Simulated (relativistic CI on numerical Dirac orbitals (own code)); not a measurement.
**Calculated levels, Lv XLVIII**

Computed by Dirac-Coulomb-Breit CI, separate exchange-only KLI orbitals for each configuration, model QED, unscaled Slater integrals (own radial code, finite nucleus).

CI space (outside the closed core [Kr] 4d10 4f14): 5s²5p⁶5d, 5s²5p⁶5f, 5s²5p⁵5d², 5s²5p⁶5g, 5s²5p⁵5d5f, 5s²5p⁶6s, 5s5p⁶5d², 5s²5p⁵5d5g, 5s²5p⁶6p, 5s5p⁶5d5f, 5s²5p⁵5d6s, 5s²5p⁶6d, 5s5p⁶5d5g, 5s²5p⁶6f, 5s²5p⁵5d6p, 5s²5p⁶7s, 5s²5p⁶6g, 5s²5p⁶7p, 5s5p⁶5f6s, 5s²5p⁵5d6d, 5p⁶5d³, 5p⁵5d⁴, 5p⁵5d³5f, 5p⁶5d5f², 5p⁶5f³, 5p⁵5d²5f², 5p⁶5f²5g, 5p⁵5d5f³, 5p⁶5f²6s, 5s5p⁶5f², 5s5p⁵5f³. Double excitations out of closed p, d and f shells are left out; levels of such configurations are missing from the list, as are those of other unlisted configurations, and high levels can miss mixing partners. These lack a partner that the ground configuration has and come out too high: 5s²5p⁵5d5g, 5s²5p⁵5d6s, 5s²5p⁵5d6p, 5s²5p⁵5d6d, 5s²5p⁶6p.

The lowest level is 5s²5p⁶5d ²D3/2, with 100 % of that term; Hund's rules for 5s²5p⁶5d give ²D with J = 3/2, in agreement.

```
No.  Configuration  Term     J   E (eV)    %  Landé g        jj configuration (%)
  1       5s²5p⁶5d    ²D   3/2    0.000  100    0.794                 5d3/2 (100)
  2       5s²5p⁶5d    ²D   5/2   52.005  100    1.195                 5d5/2 (100)
  3     5p⁵5d²(3F)   ⁴D°   3/2  177.434   36    0.955        5p3/2^3 5d3/2^2 (99)
  4     5p⁵5d²(3F)   ⁴D°   1/2  179.392   79    0.172        5p3/2^3 5d3/2^2 (96)
  5     5p⁵5d²(3F)   ⁴F°   5/2  181.173   33    1.008        5p3/2^3 5d3/2^2 (98)
  6     5p⁵5d²(3F)   ²G°   7/2  182.255   35    1.022       5p3/2^3 5d3/2^2 (100)
  7     5p⁵5d²(1S)   ²P°   3/2  190.078   35    1.322        5p3/2^3 5d3/2^2 (99)
  8     5p⁵5d²(3F)   ⁴D°   5/2  226.504   47    1.286   5p3/2^3 5d3/2 5d5/2 (100)
  9     5p⁵5d²(3F)   ⁴G°   9/2  229.539   69    1.171   5p3/2^3 5d3/2 5d5/2 (100)
 10     5p⁵5d²(3F)   ⁴F°   7/2  230.411   41    1.250    5p3/2^3 5d3/2 5d5/2 (98)
 11     5p⁵5d²(3F)   ⁴D°   3/2  232.421   46    1.100    5p3/2^3 5d3/2 5d5/2 (98)
 12     5p⁵5d²(3P)   ⁴P°   5/2  232.669   36    1.198    5p3/2^3 5d3/2 5d5/2 (99)
 13     5p⁵5d²(1G)   ²H°  11/2  233.723   74    1.133    5p3/2^3 5d3/2 5d5/2 (99)
 14     5p⁵5d²(3F)   ²G°   7/2  234.384   45    1.069   5p3/2^3 5d3/2 5d5/2 (100)
 15     5p⁵5d²(3P)   ²S°   1/2  236.239   35    1.623   5p3/2^3 5d3/2 5d5/2 (100)
 16     5p⁵5d²(1G)   ²G°   7/2  238.745   32    1.132    5p3/2^3 5d3/2 5d5/2 (99)
 17     5p⁵5d²(3P)   ⁴D°   5/2  239.102   46    1.242    5p3/2^3 5d3/2 5d5/2 (99)
 18     5p⁵5d²(3P)   ⁴S°   3/2  240.346   37    1.462    5p3/2^3 5d3/2 5d5/2 (99)
 19     5p⁵5d²(1G)   ²G°   9/2  241.222   65    1.096   5p3/2^3 5d3/2 5d5/2 (100)
 20     5p⁵5d²(1G)   ²F°   5/2  249.262   68    0.877    5p3/2^3 5d3/2 5d5/2 (80)
 21     5p⁵5d²(3F)   ²D°   3/2  254.652   47    0.868    5p3/2^3 5d3/2 5d5/2 (98)
 22     5p⁵5d²(3P)   ²P°   1/2  259.615   76    0.641    5p3/2^3 5d3/2 5d5/2 (96)
 23     5p⁵5d²(3F)   ⁴G°  11/2  281.169   74    1.221        5p3/2^3 5d5/2^2 (99)
 24     5p⁵5d²(1D)   ²F°   7/2  282.649   39    1.210        5p3/2^3 5d5/2^2 (76)
 25     5p⁵5d²(1D)   ²D°   5/2  283.766   54    1.211       5p3/2^3 5d5/2^2 (100)
 26     5p⁵5d²(3F)   ⁴F°   9/2  285.718   51    1.205        5p3/2^3 5d5/2^2 (99)
 27     5p⁵5d²(1D)   ²P°   1/2  289.426   59    1.109        5p3/2^3 5d5/2^2 (99)
 28       5s²5p⁶5f   ²F°   5/2  292.660   78    0.881                  5f5/2 (78)
 29     5p⁵5d²(1D)   ²F°   7/2  292.872   39    1.201        5p3/2^3 5d5/2^2 (79)
 30     5p⁵5d²(1S)   ²P°   3/2  298.378   56    1.286       5p3/2^3 5d5/2^2 (100)
 31     5p⁵5d²(3P)   ²P°   3/2  309.294   56    1.283        5p3/2^3 5d5/2^2 (97)
 32       5s²5p⁶5f   ²F°   7/2  310.615   54    1.136                  5f7/2 (54)
 33     5p⁵5d²(3F)   ²D°   5/2  312.352   55    1.151        5p3/2^3 5d5/2^2 (94)
 34       5s²5p⁶6s    ²S   1/2  387.482  100    1.996                    6s (100)
 35       5s²5p⁶6p   ²P°   1/2  449.897   99    0.661                  6p1/2 (99)
 36     5s²5p⁵5d5f    ⁴G   5/2  450.048   86    0.616    5p3/2^3 5d3/2 5f5/2 (99)
 37     5s²5p⁵5d5f    ⁴G   7/2  457.372   42    0.881    5p3/2^3 5d3/2 5f5/2 (93)
 38     5s²5p⁵5d5f    ²I  11/2  457.497   46    0.969   5p3/2^3 5d3/2 5f5/2 (100)
 39     5s²5p⁵5d5f    ⁴H   9/2  460.492   32    0.920   5p3/2^3 5d3/2 5f5/2 (100)
 40     5s²5p⁵5d5f    ⁴F   3/2  460.656   31    0.889    5p3/2^3 5d3/2 5f5/2 (99)
 41     5s²5p⁵5d5f    ⁴D   1/2  460.987   65    0.284    5p3/2^3 5d3/2 5f5/2 (98)
 42     5s²5p⁵5d5f    ²D   5/2  461.775   30    1.032    5p3/2^3 5d3/2 5f5/2 (96)
 43     5s²5p⁵5d5f    ²F   7/2  464.041   32    1.035    5p3/2^3 5d3/2 5f5/2 (99)
 44     5s²5p⁵5d5f    ⁴F   3/2  467.389   71    0.572    5p3/2^3 5d3/2 5f5/2 (90)
 45     5s²5p⁵5d5f    ⁴F   5/2  468.500   36    0.942    5p3/2^3 5d3/2 5f5/2 (91)
 46     5s²5p⁵5d5f    ⁴P   1/2  471.969   49    1.910    5p3/2^3 5d3/2 5f5/2 (90)
 47     5s²5p⁵5d5f    ²H   9/2  472.320   35    1.008    5p3/2^3 5d3/2 5f5/2 (91)
 48     5s²5p⁵5d5f    ⁴G   7/2  472.765   33    1.043    5p3/2^3 5d3/2 5f5/2 (69)
 49     5s²5p⁵5d5f    ²G   7/2  474.363   34    1.073    5p3/2^3 5d3/2 5f7/2 (70)
 50     5s²5p⁵5d5f    ²D   5/2  476.406   32    1.129    5p3/2^3 5d3/2 5f5/2 (95)
 51     5s²5p⁵5d5f    ²P   3/2  476.556   27    1.252    5p3/2^3 5d3/2 5f5/2 (90)
 52     5s²5p⁵5d5f    ²H  11/2  476.557   39    1.143    5p3/2^3 5d3/2 5f7/2 (97)
 53     5s²5p⁵5d5f    ⁴F   9/2  477.255   36    1.182    5p3/2^3 5d3/2 5f7/2 (88)
 54     5s²5p⁵5d5f    ⁴I  13/2  478.088   54    1.105    5p3/2^3 5d3/2 5f7/2 (91)
 55     5s²5p⁵5d5f    ⁴D   7/2  479.644   34    1.194    5p3/2^3 5d3/2 5f7/2 (95)
 56     5s²5p⁵5d5f    ²F   5/2  480.238   40    1.081    5p3/2^3 5d3/2 5f7/2 (88)
 57     5s²5p⁵5d5f    ²H   9/2  480.692   37    1.039    5p3/2^3 5d3/2 5f7/2 (94)
 58     5s²5p⁵5d5f    ⁴G   9/2  483.196   33    1.129    5p3/2^3 5d3/2 5f7/2 (94)
 59     5s²5p⁵5d5f    ²P   3/2  484.725   29    1.314    5p3/2^3 5d3/2 5f7/2 (97)
 60     5s²5p⁵5d5f    ⁴H  11/2  484.973   41    1.072    5p3/2^3 5d3/2 5f7/2 (91)
 61     5s²5p⁵5d5f    ⁴D   7/2  485.462   29    1.168    5p3/2^3 5d3/2 5f7/2 (97)
 62     5s²5p⁵5d5f    ²F   5/2  486.603   57    0.933    5p3/2^3 5d3/2 5f7/2 (92)
 63     5s²5p⁵5d5f    ²G   7/2  487.548   48    0.955    5p3/2^3 5d3/2 5f7/2 (89)
 64     5s²5p⁵5d5f    ⁴P   5/2  487.957   33    1.289    5p3/2^3 5d3/2 5f7/2 (97)
 65     5s²5p⁵5d5f    ²D   3/2  490.378   52    0.927    5p3/2^3 5d3/2 5f7/2 (83)
 66     5s²5p⁵5d5f    ²P   1/2  491.881   52    1.024    5p3/2^3 5d3/2 5f7/2 (89)
 67     5p⁵5d²(3F)   ⁴G°   5/2  512.025   49    0.757  5p1/2 5p3/2^4 5d3/2^2 (99)
 68     5s²5p⁵5d5f    ⁴F   5/2  512.774   30    1.193    5p3/2^3 5d5/2 5f5/2 (97)
 69     5s²5p⁵5d5f    ⁴F   7/2  513.058   30    1.072    5p3/2^3 5d5/2 5f5/2 (80)
 70     5s²5p⁵5d5f    ⁴P   3/2  513.102   43    1.503    5p3/2^3 5d5/2 5f5/2 (98)
```

Energies count from the lowest computed level; ° marks odd parity. Percentages are summed over parent terms; the parents shown are those of the largest component, closed shells are left out there. Filled j subshells are mostly left out of the jj labels.

The mean weight of the leading LS term, summed over parents, in these 70 levels is 49 %, and that of the leading jj configuration (from the same eigenvectors) 94 %, so jj coupling describes them better and the LS labels are nominal.

At this charge energies of transitions that change n are usually good to better than 1 %, and those within a shell (Δn = 0) to a few per cent.

LS names give the leading component of a level, which can be under half, so a name can repeat, a term be missing and a line seem to break the LS rules.

Run time: the calculation behind this took 14 s on one thread of Intel Xeon Platinum 8488C (Sapphire Rapids). The host was shared, so the time is rough.
